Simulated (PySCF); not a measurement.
# Where the electron goes

Compound: (Me2In-mu-SbH2)2, C₄H₁₆In₂Sb₂.
Geometry (PBE0-D3(BJ)/def2-SVP, Å), atoms numbered from 1 in this order:
```xyz
24
C4H16In2Sb2 angstrom
In    -0.7057   -0.1722    1.3706
C     -2.4536   -1.4053    1.0339
C      0.1017    0.7477    3.1566
Sb    -1.1524    2.3093   -0.4576
In     0.5920    0.0956   -1.4271
C     -0.6470   -1.1153   -2.7254
C      2.3676    1.2756   -1.8006
Sb     1.6485   -1.8823    0.7296
H     -2.5836   -1.6063   -0.0387
H     -3.3506   -0.8893    1.4066
H     -2.3516   -2.3643    1.5630
H      1.0222    1.2969    2.9144
H      0.3270   -0.0178    3.9136
H     -0.6345    1.4520    3.5702
H     -0.2073    3.0005    0.7919
H     -2.3812    1.8347    0.6473
H     -1.1309   -0.4858   -3.4866
H     -1.4253   -1.6306   -2.1454
H     -0.0277   -1.8698   -3.2323
H      3.1728    0.6275   -2.1764
H      2.1635    2.0573   -2.5473
H      2.7039    1.7508   -0.8683
H      1.8656   -2.2635   -0.9325
H      2.9288   -0.7461    0.7005
```

Method used: PySCF, TDDFT CAM-B3LYP/def2-SVPD, vertical, gas phase, core orbitals frozen in the response, def2 core potentials past Kr. Spin–orbit coupling is left out.

Frontier orbitals with the atoms that hold most of them (Löwdin shares over 4%, at most four atoms; ? is withheld):

```csv
orbital,ε (eV),atoms
LUMO+2,0.25,"Sb8 17%, Sb4 16%, In5 12%, In1 12%"
LUMO+1,0.06,"In1 23%, In5 22%, Sb8 8%, Sb4 7%"
LUMO,?,"Sb4 30%, Sb8 30%, In1 12%, In5 12%"
HOMO,-7.26,?
HOMO-1,-7.84,?
HOMO-2,-8.69,"C7 16%, C3 15%, C6 12%, C2 11%"
HOMO-3,-8.90,"C2 14%, C6 14%, C3 13%, C7 12%"
```

(1) Which atoms hold the HOMO, and with what shares?

(2) Which atoms hold the HOMO-1, and with what shares?

(3) What is the LUMO energy, and the HOMO–LUMO gap?

Answers

(1) Sb8 (bonded to 2 In and 2 H) 34%; Sb4 (bonded to 2 In and 2 H) 33%; In5 (bonded to 2 C and 2 Sb) 9%; In1 (bonded to 2 C and 2 Sb) 8%. By element: antimony 67%, indium 17%.

(2) Sb4 (bonded to 2 In and 2 H) 16%; Sb8 (bonded to 2 In and 2 H) 16%; In5 (bonded to 2 C and 2 Sb) 14%; In1 (bonded to 2 C and 2 Sb) 14%. By element: antimony 33%, indium 28%.

(3) ε(LUMO) = -0.68 eV; the gap is 6.58 eV (0.2419 hartree).

Question: How does S1 compare with the orbital gap of 6.58 eV?

Answer: S1 is at 4.53 eV (f = 0.672), 2.05 eV below the gap, made of HOMO→LUMO (84%). 

Question: One configuration dominates each of S1, S4, S5 and S7. Which, and how do the shares of the two leading atoms of either orbital change from the occupied to the empty one?

Answer: 
- S1 (4.53 eV, f 0.672), HOMO→LUMO (84%): Sb8 34% → 30%, Sb4 33% → 30%
- S4 (4.85 eV, f 0.018), HOMO-1→LUMO (86%): Sb4 16% → 30%, Sb8 16% → 30%
- S5 (4.98 eV, f 0.134), HOMO→LUMO+1 (74%): Sb8 34% → 8%, Sb4 33% → 7%, In1 8% → 23%, In5 9% → 22%
- S7 (5.40 eV, f 0.014), HOMO-2→LUMO (89%): C7 16% → at most 12%, C3 15% → at most 12%, Sb4 at most 12% → 30%, Sb8 at most 12% → 30%

Löwdin shares depend on the basis, the more so with diffuse functions.

One conformer stands for the species.

Run time: the TDDFT CAM-B3LYP/def2-SVPD run behind this (24 atoms in its input) took 2.6 min on 2 threads of Intel Xeon 6975P-C, with a peak memory of 3 GiB. The host was shared, so the time is rough.
